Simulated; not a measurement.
The numbers below are computed, except where a source is named.
Q: Th XXIV, 67 electrons, occupied as [Kr] 4d10 4f14 5s2 5p5. Code: a radial shooting solver on a logarithmic mesh with Libxc functionals. Model: Dirac Kohn-Sham, exchange-only PBE, spin-unpolarised, spherical densities, finite nucleus; open shells fill j = l - 1/2 first; Fermi nuclear charge, rms radius 5.7848 fm.

Spin-orbit splittings of the eigenvalues, e(l+1/2) - e(l-1/2), with zeta = 2 splitting/(2l+1) and mean radii in bohr:

| shell | occ. | splitting (eV) | zeta (eV) | <r> j=l-1/2 | <r> j=l+1/2 |
|---|---|---|---|---|---|
| 2p | 6 | 3434 | 2289 | 0.04745 | 0.05740 |
| 3p | 6 | 787.9 | 525.3 | 0.1429 | 0.1608 |
| 3d | 10 | 162.0 | 64.80 | 0.1388 | 0.1441 |
| 4p | 6 | 205.3 | 136.9 | 0.3286 | 0.3638 |
| 4d | 10 | ? | ? | 0.3605 | 0.3709 |
| 4f | 14 | 10.00 | 2.857 | 0.3590 | 0.3640 |
| 5p | 5 | 57.37 | 38.25 | 0.6783 | 0.7352 |

Estimate the 4d splitting.

A: 38.37 eV (zeta = 15.35 eV).

Time and hardware: the run behind this needed 0.12 s (wall time) on one thread (processor not recorded).
